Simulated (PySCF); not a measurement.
Group charges in `CC[Si@@H](C#N)CCCl`

Species: C₅H₁₀ClNSi.
Numbering: `[CH3:1][CH2:2][Si@@H:3]([C:4]#[N:5])[CH2:6][CH2:7][Cl:8]` (hydrogens: H9, H10, H11 on C1; H12, H13 on C2; H14 on Si3; H15, H16 on C6; H17, H18 on C7)

Structure used (GFN2-xTB), in Å, numbered top down from 1:
```
atom  x, y, z in Å
C1    -2.4052   -0.0530    0.5337
C2    -1.7162   -0.4033   -0.7836
Si3    0.1030    0.1560   -0.8779
C4     0.1509    1.9534   -0.3490
N5     0.1825    3.0447   -0.0017
C6     1.1786   -0.7562    0.4139
C7     2.5630   -0.1563    0.5641
Cl8    3.4244   -0.1653   -0.9972
H9    -1.9253   -0.5551    1.3710
H10   -3.4498   -0.3584    0.5119
H11   -2.3691    1.0195    0.7126
H12   -1.7783   -1.4809   -0.9450
H13   -2.2671    0.0610   -1.6025
H14    0.6314    0.0751   -2.2398
H15    1.2726   -1.8074    0.1373
H16    0.7020   -0.7289    1.3964
H17    2.5130    0.8853    0.8825
H18    3.1808   -0.7240    1.2614
```

Atomic charges (e) from the PBE0/pcSseg-1 density (PySCF):

```json
{"atom": "C1", "Mulliken": "-0.2954", "IAO": "-0.4114", "Hirshfeld": "-0.1151", "ESP-fitted": "-0.2878"}
{"atom": "C2", "Mulliken": "-0.5846", "IAO": "-0.5302", "Hirshfeld": "-0.1500", "ESP-fitted": "-0.0648"}
{"atom": "Si3", "Mulliken": "+0.8849", "IAO": "+0.8888", "Hirshfeld": "+0.3981", "ESP-fitted": "+0.1980"}
{"atom": "C4", "Mulliken": "-0.2164", "IAO": "-0.1580", "Hirshfeld": "-0.0274", "ESP-fitted": "+0.2622"}
{"atom": "N5", "Mulliken": "-0.2101", "IAO": "-0.2020", "Hirshfeld": "-0.2021", "ESP-fitted": "-0.4246"}
{"atom": "C6", "Mulliken": "-0.5473", "IAO": "-0.5384", "Hirshfeld": "-0.1581", "ESP-fitted": "-0.0683"}
{"atom": "C7", "Mulliken": "-0.2068", "IAO": "-0.2279", "Hirshfeld": "-0.0293", "ESP-fitted": "-0.3551"}
{"atom": "Cl8", "Mulliken": "-0.1625", "IAO": "-0.1136", "Hirshfeld": "-0.0557", "ESP-fitted": "-0.1281"}
{"atom": "H9", "Mulliken": "+0.1164", "IAO": "+0.1346", "Hirshfeld": "+0.0389", "ESP-fitted": "+0.0677"}
{"atom": "H10", "Mulliken": "+0.1248", "IAO": "+0.1478", "Hirshfeld": "+0.0453", "ESP-fitted": "+0.0895"}
{"atom": "H11", "Mulliken": "+0.1364", "IAO": "+0.1473", "Hirshfeld": "+0.0398", "ESP-fitted": "+0.0944"}
{"atom": "H12", "Mulliken": "+0.1471", "IAO": "+0.1503", "Hirshfeld": "+0.0437", "ESP-fitted": "+0.0505"}
{"atom": "H13", "Mulliken": "+0.1540", "IAO": "+0.1550", "Hirshfeld": "+0.0450", "ESP-fitted": "+0.0589"}
{"atom": "H14", "Mulliken": "-0.0112", "IAO": "-0.0932", "Hirshfeld": "-0.0670", "ESP-fitted": "-0.0412"}
{"atom": "H15", "Mulliken": "+0.1582", "IAO": "+0.1585", "Hirshfeld": "+0.0439", "ESP-fitted": "+0.0947"}
{"atom": "H16", "Mulliken": "+0.1634", "IAO": "+0.1594", "Hirshfeld": "+0.0515", "ESP-fitted": "+0.0816"}
{"atom": "H17", "Mulliken": "+0.1806", "IAO": "+0.1671", "Hirshfeld": "+0.0468", "ESP-fitted": "+0.1897"}
{"atom": "H18", "Mulliken": "+0.1684", "IAO": "+0.1658", "Hirshfeld": "+0.0517", "ESP-fitted": "+0.1826"}
```

Q: Cut each of the bonds C1–C2, C2–Si3, C4–Si3, C6–Si3 and C7–C6 in turn and sum the charges on the side of the atom named first.

A: In e; the other side holds the opposite charge:

| bond cut | piece | atoms | Mulliken | IAO | Hirshfeld | ESP-fitted |
| --- | --- | --- | --- | --- | --- | --- |
| C1–C2 | CH3 | 4 | +0.082 | +0.018 | +0.009 | -0.036 |
| C2–Si3 | C2H5 | 7 | -0.201 | -0.207 | -0.052 | +0.008 |
| C4–Si3 | CN | 2 | -0.426 | -0.360 | -0.230 | -0.162 |
| C6–Si3 | C2H4Cl | 7 | -0.246 | -0.229 | -0.049 | -0.003 |
| C7–C6 | CH2Cl | 4 | -0.020 | -0.009 | +0.014 | -0.111 |

Extremes among these pieces. Mulliken: lowest CN at C4, highest CH3 at C1; IAO: lowest CN at C4, highest CH3 at C1; Hirshfeld: lowest CN at C4, highest CH2Cl at C7; ESP-fitted: lowest CN at C4, highest C2H5 at C2.

Q: Do the schemes agree better on the pieces than on the single atoms at the cuts?

A: The spread between schemes averages 0.193 e for the pieces and 0.420 e for the atoms named first; it is smaller for the piece at 5 of the 5 cuts. On average they agree better on the pieces. The sign differs between schemes (beyond ±0.03 e) for CH3 at C1.

The structure is a single GFN2-xTB conformer in the gas phase; no vibrational or solvent corrections.

Timing: the PBE0/pcSseg-1 NMR shielding run behind this (18 atoms in its input) took 63 s (wall time) on one thread of Arm Neoverse N1, with a peak memory of 0.9 GiB. The host was shared with other jobs, which can slow a run.
